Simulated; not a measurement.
Isolated molecules relaxed with PBE0-D4/def2-TZVP; ΔE leaves out vibrations. CCSD(T)/CBS adds triple-zeta CCSD(T) − MP2 to the extrapolated MP2 energy (def2 sets, frozen cores). This one scheme is used for every species. DFT in def2-TZVPP. B3LYP here is the variant with VWN-RPA as its local correlation; programs differ in this. For Ge outer-core shells are correlated without core-valence functions, which leaves a few kJ/mol of doubt a bond. Scalar relativity is left out up to krypton. One conformer a species, not always the lowest.

Consider the redistribution: `BCBS` + `C[CH2][GeH2][SiH3]` → `CCBS` + `B[CH2][GeH2][SiH3]`.

Is it downhill or uphill in electronic energy at CCSD(T)/CBS, and by how much? (Estimate.)

The calculation gave: Downhill: ΔE = -5.4 kJ/mol.

What do these levels give: PBE-D4, PBE0-D4, ωB97M-V, B2PLYP, PBE0, B3LYP, HF/def2-TZVPP, SCS-MP2/def2-TZVPP, CCSD(T)/def2-TZVPP, HF/def2-QZVPP, SCS-MP2/def2-QZVPP, HF/CBS(def2)? (Best estimate.)

The calculation gave: PBE-D4 -7.7, PBE0-D4 -7.0, ωB97M-V -6.6, B2PLYP -3.7, PBE0 -6.5, B3LYP -2.5, HF/def2-TZVPP 3.8, SCS-MP2/def2-TZVPP -4.0, CCSD(T)/def2-TZVPP -5.6, HF/def2-QZVPP 3.8, SCS-MP2/def2-QZVPP -3.8, HF/CBS(def2) 3.8 kJ/mol.

Largest T1 diagnostic among the species: 0.014.

In def2-TZVPP, CCSD(T) changes the Hartree–Fock value by −9.4 kJ/mol (the triples alone add −1.7 kJ/mol) and MP2 changes it by −9.9 kJ/mol.

Wall times of runs on species here (10 to 14 atoms): PBE-D4/def2-TZVPP single point (4 runs), 2.1 to 10 s each on 2 to 4 threads, plus one NVIDIA H100 GPU for one of the runs; PBE0-D4/def2-TZVP vibrational analysis (2 runs), 4.3 to 5.5 min each on 2 threads. They ran on various AMD EPYC, Arm Neoverse and Intel Xeon processors (where recorded). Some hosts and some GPUs were shared, and the program was a development build.
